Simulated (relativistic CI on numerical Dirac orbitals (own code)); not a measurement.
## Fl104+: sensitivity of the levels to the model

Base calculation: Dirac-Coulomb-Breit CI, orbitals from a KLI potential per configuration, QED by a radiative potential, unscaled Slater integrals.

Configurations in the expansion (outside the closed core 1s2): 2s2 2p6, 2s2 2p5 3s, 2s2 2p5 3p, 2s2 2p5 3d, 2s 2p6 3s, 2s2 2p5 4s, 2s2 2p5 4p, 2s2 2p4 3s2, 2s 2p6 3p, 2s2 2p5 4d, 2s2 2p5 4f, 2s 2p6 3d, 2s2 2p4 3s 3p, 2s2 2p5 5s, 2s2 2p4 3s 3d, 2s2 2p5 5p, 2s2 2p4 3p2, 2s2 2p5 5d, 2s2 2p5 5f, 2s2 2p5 5g, 2s2 2p4 3p 3d, 2s2 2p4 3d2, 2s 2p5 3s2, 2s 2p6 4s, 2s 2p5 3s 3p, 2s 2p6 4p, 2s 2p6 4d, 2s 2p6 4f, 2s 2p5 3s 3d, 2s 2p5 3p2, 2s 2p5 3p 3d, 2s 2p6 5s, 2s 2p6 5p, 2s 2p6 5d, 2s 2p6 5f, 2s 2p6 5g. Levels of other configurations are missing.

Variants: (1) Breit term removed. Shifts of the energy above 2s2 2p6 1S_0, in eV, for the lowest level and the first level of each name with at least 55 % of one term (blank where a level changes its place among those of its configuration and J or its character, or is not in the variant):

| Level | Base | Δ(1) |
| --- | --- | --- |
| 2s2 2p6 1S_0 | 0.0 | 0.0 |
| 2s2 2p5 3s 3P°_2 | 18730.8 | +66.8 |
| 2s2 2p5 3s 1P°_1 | 18748.7 | +65.2 |
| 2s2 2p5 3p 3D_3 | 22467.1 | +79.6 |
| 2s2 2p5 3p 1P_1 | 22470.0 | +76.5 |
| 2s2 2p5 3p 3P_2 | 22494.1 | +71.7 |
| 2s2 2p5 3p 1S_0 | 22604.5 | +63.9 |
| 2s2 2p5 3d 3P°_0 | 22747.2 | +62.7 |
| 2s2 2p5 3d 3P°_1 | 22759.9 | +76.4 |
| 2s2 2p5 3d 3F°_4 | 23370.3 | +95.6 |
| 2s2 2p5 3d 3D°_3 | 23402.9 | +87.8 |
| 2s2 2p5 3d 1P°_1 | 23445.9 | +92.2 |
| 2s2 2p5 4s 3P°_2 | 28918.2 | +84.5 |
| 2s2 2p5 4s 1P°_1 | 28923.9 | +83.7 |
| 2s2 2p5 4p 3D_3 | 30436.7 | +88.4 |
| 2s2 2p5 4p 1P_1 | 30437.6 | +87.1 |
| 2s2 2p5 4p 3P_2 | 30447.0 | +85.4 |
| 2s2 2p5 4p 1S_0 | 30478.6 | +82.2 |
| 2s2 2p5 4d 3P°_0 | 30542.6 | +82.7 |
| 2s2 2p5 4d 3P°_1 | 30547.0 | +87.6 |
| 2s2 2p5 4d 3F°_4 | 30811.8 | +95.5 |
| 2s2 2p5 4d 3D°_3 | 30824.1 | +92.3 |

At this charge energies of transitions that change n are usually good to better than 1 %, and those within a shell (Δn = 0) to a few per cent.

Ionisation energy from the two ground configurations alone: base 40447.4 eV; Breit term removed 40547.7 eV.

LS names give the leading component of a level, which can be under half, so a name can repeat, a term be missing and a line seem to break the LS rules.

Of two timed runs behind this, the shorter took 1.5 s of wall time and the longer 5.3 s, on one thread (processor not recorded).
